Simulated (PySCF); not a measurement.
CF3, quartet, at a GFN2-xTB geometry of the parent state (a higher spin typed on purpose: CF3 is a radical with a doublet ground state, so this is an excited state).

Here is a job for PySCF.
```python
from pyscf import gto, scf, dft

mol = gto.Mole()
mol.atom = '''
    F    -0.61970144    1.10330442   -0.05681889
    C    -0.00906407   -0.00843182    0.30888598
    F    -0.64050898   -1.08653107   -0.11720652
    F     1.26625314   -0.01115214   -0.03189858
'''
mol.basis = 'cc-pvdz'
mol.spin = 3
mol.verbose = 5
mol.build()

mf = dft.ROKS(mol)
mf.xc = 'b3lyp'
mf.kernel()
mf.analyze()
```

Q: Predict the total energy from B3LYP/cc-pVDZ run with PySCF.

A: -337.0647 Eh

Q: Give the dipole moment at the level B3LYP/cc-pVDZ.

A: 0.82 D

Q: What number of basis functions does B3LYP/cc-pVDZ give?

A: 56

Q: What nuclear repulsion energy does B3LYP/cc-pVDZ give?

A: 123.6376 Eh

These values belong to the state on which the SCF converged, which isn't shown to be the lowest.
